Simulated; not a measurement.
Gas-phase electronic energies from the program, PBE0-D4/def2-TZVP geometries. CCSD(T)/CBS adds triple-zeta CCSD(T) − MP2 to the extrapolated MP2 energy (def2 sets, frozen cores). DFT in def2-TZVPP. B3LYP here is the variant with VWN-RPA as its local correlation; programs differ in this. For Br outer-core shells are correlated without core-valence functions, which leaves a few kJ/mol of doubt a bond. Scalar relativity is left out up to krypton. Each species was taken in one conformer, which may not be the lowest.

Reaction (isomerisation): `BCC(Cl)Br` → `CCB(Cl)Br`

```json
{"level": "PBE0-D4", "ΔE (kcal/mol)": "-72.7"}
{"level": "B3LYP-D4", "ΔE (kcal/mol)": "-70.4"}
{"level": "B2PLYP", "ΔE (kcal/mol)": "-71.5"}
{"level": "PBE0", "ΔE (kcal/mol)": "-72.8"}
{"level": "B3LYP", "ΔE (kcal/mol)": "-70.7"}
{"level": "MP2/def2-TZVPP", "ΔE (kcal/mol)": "-73.0"}
{"level": "SCS-MP2/def2-TZVPP", "ΔE (kcal/mol)": "-70.9"}
{"level": "HF/def2-QZVPP", "ΔE (kcal/mol)": "-70.9"}
```

Problem. What does CCSD(T)/CBS give? (Estimate.)

Solution. The calculation gave: -71.4 kcal/mol. The listed levels differ from it by -1.3, 1.0, -0.1, -1.4, 0.7, -1.6, 0.5, 0.5 kcal/mol.

Largest T1 diagnostic among the species: 0.010.

From PBE to PBE0 (25 % exact exchange), in def2-TZVPP and without D4, ΔE moves by −1.2 kcal/mol.

CCSD(T)/CBS has its own doubt, a few kJ/mol and more with outer-core shells, so smaller differences from it don't rank the levels.

Wall-clock times of runs on species here (10 atoms): PBE0-D4/def2-TZVPP single point (2 runs), 4 to 4.2 s each; MP2/def2-QZVPP single point (2 runs), 23 to 31 s each; PBE0-D4/def2-TZVP relaxation (2 runs), 33 to 39 s each; CCSD(T)/def2-TZVPP single point (2 runs), 3.6 to 4 min each. They ran on 4 threads of Arm Neoverse V1 (where recorded). Some hosts were shared with other jobs. The program was a development build.
